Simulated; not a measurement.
CH3BN2O, SMILES `N#CB(N)O`, 8 atoms. Charge 0, multiplicity 1. All runs use 2 threads of an Arm Neoverse V1 on a shared host. Correlated methods freeze the cores.

How many basis functions does each run have, and how long does it take? RKS PBE0-D4/def2-TZVP relaxation (7 steps); RHF-CCSD(T)/def2-TZVPP energy; RKS ωB97M-V/def2-QZVPP energy; RKS PBE-QIDH (frozen core)/def2-TZVPP energy; RHF-MP2/def2-QZVPP energy; RKS PBE0-D4/def2-SVP energy; RKS r2SCAN-D4/def2-TZVPP energy and forces; direct RPA on PBE orbitals/def2-TZVPP energy; RKS PBE0-D4/def2-QZVPP energy; RHF-CCSD(T)/def2-SVP energy; RKS SPW92 (LDA)/def2-TZVPP energy; RKS PBE-D4/def2-TZVPP energy and forces. (Estimate.)

The calculation gave: Other jobs shared the machine, so times are rough.

```csv
level,job,functions,wall time,peak host memory (GiB)
RKS PBE0-D4/def2-SVP,energy,85,1 s,0.36
RKS SPW92 (LDA)/def2-TZVPP,energy,197,1.2 s,0.19
RKS PBE-D4/def2-TZVPP,energy and forces,197,2.4 s,0.19
RHF-CCSD(T)/def2-SVP,energy,85,3.5 s,0.36
RKS r2SCAN-D4/def2-TZVPP,energy and forces,197,4.4 s,0.21
direct RPA on PBE orbitals/def2-TZVPP,energy,197,5.5 s,0.37
RKS PBE-QIDH (frozen core)/def2-TZVPP,energy,197,5.5 s,0.4
RKS PBE0-D4/def2-QZVPP,energy,375,6 s,0.86
RKS ωB97M-V/def2-QZVPP,energy,375,16 s,1.1
RHF-MP2/def2-QZVPP,energy,375,18 s,1.6
RKS PBE0-D4/def2-TZVP,relaxation (7 steps),173,26 s,0.33
RHF-CCSD(T)/def2-TZVPP,energy,197,77 s,2.5
```
